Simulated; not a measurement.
All-electron atom: Fr17+ in [Xe] 4f14 5d2 (the NIST ground configuration).

Method: scalar-relativistic Kohn-Sham, LDA (Slater exchange, VWN5 correlation), spin-polarised, spherical densities, finite nucleus; open shells are filled with parallel spins first (spin-orbit coupling, left out, can overturn this in heavy ions); Fermi nuclear charge, rms radius 5.6951 fm; computed with a radial shooting solver on a logarithmic mesh with Libxc functionals.

Energy parts (eV):
| part | energy |
|---|---|
| total | -656864.05 |
| kinetic | 755744.39 |
| electron-nucleus | -1625349.38 |
| Hartree | 223681.56 |
| exchange-correlation | -10940.62 |

Orbitals (lengths in bohr, moments of r in powers of bohr; <r^-3> diverges for s and p1/2):
orbital  occ.  eigenvalue (eV)  <r^-3>      <r>
1s up       1        -101586.8       -  0.01481
1s down     1        -101586.8       -  0.01481
2s up       1        -18876.93       -  0.06226
2s down     1        -18876.50       -  0.06226
2p up       3        -16026.60   37560  0.05720
2p down     3        -16026.23   37570  0.05720
3s up       1        -4916.649       -   0.1605
3s down     1        -4916.413       -   0.1605
3p up       3        -4112.794    8922   0.1635
3p down     3        -4112.547    8922   0.1635
3d up       5        -3352.626    1041   0.1483
3d down     5        -3352.286    1041   0.1483
4s up       1        -1445.878       -   0.3497
4s down     1        -1445.445       -   0.3497
4p up       3        -1181.764    2288   0.3741
4p down     3        -1181.320    2289   0.3740
4d up       5        -895.2334   240.8   0.3892
4d down     5        -894.7120   240.9   0.3890
4f up       7        -583.9550   52.37   0.3911
4f down     7        -583.3707   52.44   0.3906
5s up       1        -543.8445       -   0.7205
5s down     1        -541.6051       -   0.7193
5p up       3        -458.8959   577.1   0.7919
5p down     3        -456.3664   580.1   0.7909
5d up       2        -360.9314   55.44   0.8877
5d down     0        -358.2383   55.61   0.8874

The highest occupied level is 5d up at -360.93 eV. The density falls to 0.001 e/bohr^3 at r = 1.89 bohr. The spin density at the nucleus is -30.55 e/bohr^3 (1s -1.22, 2s -4.90, 3s -0.38, 4s 2.33, 5s -26.38).

The calculation behind this needed 0.27 s of wall time on one thread (processor not recorded).
